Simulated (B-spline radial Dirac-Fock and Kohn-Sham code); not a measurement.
# Relativistic shifts of the levels of Md⁴⁷⁺

System: mendelevium as Md⁴⁷⁺, configuration 1s2 2s2 2p6 3s2 3p6 3d10 4s2 4p6 4d10 4f8.

Both columns are ΔSCF binding energies of the configuration average from a radial B-spline solver: non-relativistic Hartree-Fock with a point nucleus, and Dirac-Fock with a finite nucleus and the Coulomb interaction alone, averaged over the two j levels with weights 2j+1.

```
shell  Hartree-Fock (eV)  Dirac-Fock (eV)  shift (eV)  shift (%)
   1s           124644.1         148640.2   +23996.05     +19.25
   2s            23842.5          30619.4    +6776.95     +28.42
   2p            23175.4          25559.9    +2384.43     +10.29
   3s             7692.5           9505.5    +1812.98     +23.57
   3p             7364.5           8086.9     +722.33      +9.81
   3d             6761.9           6764.1       +2.12      +0.03
   4s             3336.6           3912.9     +576.29     +17.27
   4p             3178.2           3417.0     +238.79      +7.51
   4d             2886.8           2906.7      +19.88      +0.69
   4f             2510.0           2477.9      -32.08      -1.28
```

Relativity binds 1s, 2s, 2p, 3s, 3p, 3d, 4s, 4p, 4d more strongly, among those listed most of all 2s in relative terms, and 4f more weakly, because the contracted s and p shells screen the nucleus better.

Values without a named source are computed, but for edge energies of neutral atoms, which are taken from tables.
